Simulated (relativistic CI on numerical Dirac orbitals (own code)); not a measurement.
# Mc XV: sensitivity of the levels to the model

Base calculation: Dirac-Coulomb-Breit CI, KLI orbitals optimised for each configuration, model QED, unscaled Slater integrals.

CI space (outside the closed core [Xe] 4f14 5d10): 5f14 6s2 6p6 6d, 5f14 6s2 6p6 7s, 5f14 6s2 6p6 6f, 5f14 6s2 6p5 6d2, 5f14 6s2 6p6 7p, 5f14 6s2 6p6 5g, 5f14 6s2 6p6 6g, 5f14 6s2 6p5 6d 6f, 5f14 6s2 6p6 7d, 5f14 6s 6p6 6d2, 5f14 6s2 6p6 8s, 5f14 6s2 6p5 6d 7s, 5f13 6s2 6p6 6d 5g, 5f13 6s2 6p6 6d2. Double excitations out of closed p, d and f shells are left out; levels of such configurations are missing from the list, as are those of other unlisted configurations, and high levels can miss mixing partners.

The lowest level and the first level of each name with at least 55 % of one term (blank where a level has no safe partner in the second run):

```csv
Level,Base (cm⁻¹),Shift (cm⁻¹)
5f14 6s2 6p6 6d 2D_3/2,0,0
5f14 6s2 6p6 6d 2D_5/2,59022,-110
5f14 6s2 6p6 7s 2S_1/2,268558,-500
5f14 6s2 6p6 7p 2P°_1/2,410579,-516
5f14 6s2 6p5 6d2 4D°_1/2,464874,-562
5f14 6s2 6p5 6d2 4G°_9/2,527557,-487
5f14 6s2 6p5 6d2 2H°_11/2,540455,-513
5f14 6s2 6p5 6d2 2G°_9/2,565058,-587
5f14 6s2 6p5 6d2 4G°_11/2,588704,-403
5f14 6s2 6p6 7p 2P°_3/2,591381,-132
5f14 6s2 6p5 6d2 2P°_1/2,608056,-399
5f14 6s2 6p5 6d2 2P°_3/2,644289,-562
5f14 6s2 6p6 5g 2G_7/2,674342,+737
5f14 6s2 6p6 5g 2G_9/2,676456,+593
5f14 6s2 6p5 6d 7s 4P°_1/2,725888,-321
5f14 6s2 6p5 6d 7s 4P°_3/2,740599,-333
5f14 6s2 6p5 6d 7s 2P°_1/2,755859,-397
5f14 6s2 6p5 6d 7s 4F°_9/2,795258,-62
5f14 6s2 6p6 7d 2D_3/2,802719,+79
5f14 6s2 6p5 6d 7s 2F°_7/2,817194,-113
5f14 6s2 6p5 6d 7s 4D°_7/2,822485,-148
5f14 6s2 6p6 7d 2D_5/2,829077,+115
```

At this charge energies of transitions that change n are usually good to better than 1 %, and those within a shell (Δn = 0) to a few per cent. Levels and lines within the n = 5 or 6 shells can be off by up to 10 % or somewhat more, and those that change n by about 2 %, since core polarisation is missing.

(1) One thing was changed in a second run, which moved the levels as shown. Which?
A. one mean potential for all configurations
B. configuration mixing switched off
C. QED terms removed
D. Breit term removed

## Answers

(1) A. One mean potential for all configurations. One potential for all configurations removes the relaxation of the orbitals, which moves whole configurations and changes the integrals a little.

LS names give the leading component of a level, which can be under half, so a name can repeat, a term be missing and a line seem to break the LS rules.

Run times: of two timed runs behind this, the shorter needed 0.74 s of wall time and the longer 2.1 s, on one thread of Intel Xeon Platinum 8375C (Ice Lake). The hosts were shared, so the times are rough.
